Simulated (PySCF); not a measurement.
Zero-point energy (kcal/mol) of eight silicon and germanium compounds: PBE-D3(BJ) beside B3LYP-D3(BJ), computed with PySCF for isolated molecules in the bases named; differences from unrounded values. The eight are the first of their class met in an unordered collection, after screening for sound electronic states; none was chosen by its value. Each level has its own optimised geometry.

```tsv
molecule	basis	B3LYP-D3(BJ)	PBE-D3(BJ)	difference
CH4ClFOSi, SMILES OC[Si@@H](F)Cl	def2-SVP	34.82	33.81	-1.01
C3H7NOSi, SMILES N#CCCO[SiH3]	def2-SVP	59.40	57.59	-1.81
CH8ClNSi2, SMILES C[Si@@](N)([SiH3])Cl	def2-SVP	56.39	(withheld)	(withheld)
ClH6NSSi2, SMILES N[SiH2]S[SiH2]Cl	def2-SVP	40.80	(withheld)	(withheld)
Si(H)2(OAc)(OH) (C2H6O3Si), SMILES CC(=O)O[SiH2]O	def2-SVP	52.32	(withheld)	(withheld)
C3H5ClGeO, SMILES C=[C](Cl)[GeH2][CH]=O	def2-SVP	41.63	40.34	-1.29
Si(F)2(Me)(SH) (CH4F2SSi), SMILES C[Si](F)(F)S	def2-SVP	32.90	32.07	-0.82
C3H8O2Si, SMILES C[C@@H](C=O)[SiH2]O	def2-SVP	66.08	64.15	-1.93
```

Fill in the missing entries. (An estimate is asked for; the answer gives what the named calculation found.)


- ClH6NSSi2, SMILES N[SiH2]S[SiH2]Cl, PBE-D3(BJ): 39.66
- ClH6NSSi2, SMILES N[SiH2]S[SiH2]Cl, difference: -1.14
- CH8ClNSi2, SMILES C[Si@@](N)([SiH3])Cl, PBE-D3(BJ): 54.90
- CH8ClNSi2, SMILES C[Si@@](N)([SiH3])Cl, difference: -1.49
- Si(H)2(OAc)(OH) (C2H6O3Si), SMILES CC(=O)O[SiH2]O, PBE-D3(BJ): 50.81
- Si(H)2(OAc)(OH) (C2H6O3Si), SMILES CC(=O)O[SiH2]O, difference: -1.51

PBE-D3(BJ) lies below B3LYP-D3(BJ) in 8 and above it in 0 of the eight; the mean signed difference is -1.38 and the largest -1.93 kcal/mol.
